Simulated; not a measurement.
Mo(C6H5F)(CO)3 (C9H5FMoO3). Charge 0, multiplicity 3. Geometry PBE-D4/def2-SVP; atoms count from 1.

```xyz
19

Mo    0.313    0.703   -0.516
C     1.085   -0.472    1.359
F     2.310   -0.278    1.879
C     0.020    0.386    1.743
C    -1.289    0.093    1.196
C    -1.545   -1.187    0.577
C    -0.484   -1.992    0.196
C     0.874   -1.526    0.422
H     0.184    1.180    2.485
H    -2.127    0.755    1.451
H    -2.581   -1.477    0.347
H    -0.646   -2.939   -0.339
H     1.741   -2.110    0.088
C     1.948    0.859   -1.639
O     2.906    0.908   -2.303
C    -0.229    2.594   -0.681
O    -0.571    3.709   -0.761
C    -0.671    0.442   -2.247
O    -1.241    0.354   -3.259
```

In the def2 sets Mo takes a core potential; there is no spin–orbit coupling. Single mean-field runs in def2-TZVP are fitted with def2-universal-jkfit. At PBE0-D4/def2-TZVP a singlet of charge 0 lies 2.34 eV below the triplet, each at its own geometry.

(1) Estimate the Mulliken populations from the PBE0/def2-TZVP orbitals of the program.

(2) Where does the spin sit?

(3) And the Mayer bond orders between bonded heavy atoms (over 0.3)?

## Answers

(1) 
| atom | charge (e) | spin (α − β) | d electrons |
| --- | --- | --- | --- |
| Mo1 | 0.27 | 1.13 | 4.70 |
| C2 | 0.35 | -0.02 | – |
| F3 | -0.17 | 0.01 | – |
| C4 | -0.30 | 0.01 | – |
| C5 | -0.18 | 0.27 | – |
| C6 | -0.08 | 0.06 | – |
| C7 | -0.11 | 0.18 | – |
| C8 | -0.26 | 0.23 | – |
| H9 | 0.16 | 0.01 | – |
| H10 | 0.15 | -0.02 | – |
| H11 | 0.14 | 0.00 | – |
| H12 | 0.14 | -0.01 | – |
| H13 | 0.15 | -0.01 | – |
| C14 | 0.05 | -0.02 | – |
| O15 | -0.13 | 0.07 | – |
| C16 | 0.04 | -0.02 | – |
| O17 | -0.14 | 0.06 | – |
| C18 | 0.05 | 0.04 | – |
| O19 | -0.12 | 0.05 | – |
Mulliken values and Mayer orders depend strongly on the basis.

(2) Summed by element: Mo 1.13, C 0.73, F 0.01, H -0.04, O 0.18, of 2 unpaired in all. Largest on single atoms: Mo1 1.13, C5 0.27, C8 0.23.

(3) Mo1–C2 0.31 (2.34 Å); Mo1–C4 0.46 (2.30 Å); Mo1–C5 0.38 (2.42 Å); Mo1–C8 0.39 (2.48 Å); Mo1–C14 1.17 (1.99 Å); Mo1–C16 1.20 (1.97 Å); Mo1–C18 1.11 (2.01 Å); C2–F3 1.07 (1.34 Å); C2–C4 1.26 (1.42 Å); C2–C8 1.20 (1.43 Å); C4–C5 1.10 (1.45 Å); C5–C6 1.17 (1.45 Å); C6–C7 1.48 (1.39 Å); C7–C8 1.09 (1.45 Å); C14–O15 2.21 (1.17 Å); C16–O17 2.20 (1.17 Å); C18–O19 2.22 (1.17 Å).
